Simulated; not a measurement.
Species: Db. Configuration: [Hg] 5f14 6p(1/2: 2, 3/2: 4) 6d3 7s2 (the NIST ground configuration). All-electron calculation, Dirac Kohn-Sham, BLYP, spin-unpolarised, spherical densities, finite nucleus; open shells fill j = l - 1/2 first; Fermi nuclear charge, rms radius 5.96 fm (estimated from 0.836 A^(1/3) + 0.57 fm). Program: a radial shooting solver on a logarithmic mesh with Libxc functionals.

Normalised radial functions P(r) = r R(r) (large component), r in bohr:

r           6p1/2    6p3/2    7s1/2
0.001236   0.0311   0.0030   0.0377
0.001981   0.0459   0.0070   0.0456
0.003201   0.0692   0.0158   0.0508
0.005132   0.1040   0.0341   0.0479
0.008294   0.1531   0.0692   0.0286
0.0133     0.2037   0.1236  -0.0117
0.02149    0.2110   0.1794  -0.0608
0.03445    0.0885   0.1609  -0.0663
0.05568   -0.1832  -0.0295   0.0240
0.08926   -0.2726  -0.2481   0.1024
0.1442     0.1903  -0.0193  -0.0442
0.2313     0.3228   0.3497  -0.1149
0.3737    -0.4955  -0.2145   0.1735
0.5992    -0.1014  -0.3757  -0.0214
0.9683     1.0244   0.6781  -0.2926
1.552      0.7576   0.8937   0.2149
2.509      0.1630   0.3330   0.6380
4.022      0.0095   0.0417   0.4493
6.5        0.0001   0.0011   0.1234
10.42      0.0000   0.0000   0.0109

6p1/2: eigenvalue -53.712 eV, 4 radial nodes at r = 0.0410, 0.124, 0.284, 0.622 bohr, <r> = 1.22 bohr, 90 % of the charge inside 1.76 bohr. 6p3/2: eigenvalue -31.189 eV, 4 radial nodes at r = 0.0528, 0.147, 0.330, 0.723 bohr, <r> = 1.50 bohr, 90 % of the charge inside 2.17 bohr. 7s1/2: eigenvalue -5.989 eV, 6 radial nodes at r = 0.0118, 0.0507, 0.131, 0.284, 0.587, 1.33 bohr, <r> = 3.17 bohr, 90 % of the charge inside 4.70 bohr.

Run time: the calculation behind this took 0.31 s (wall time) on one thread (processor not recorded).
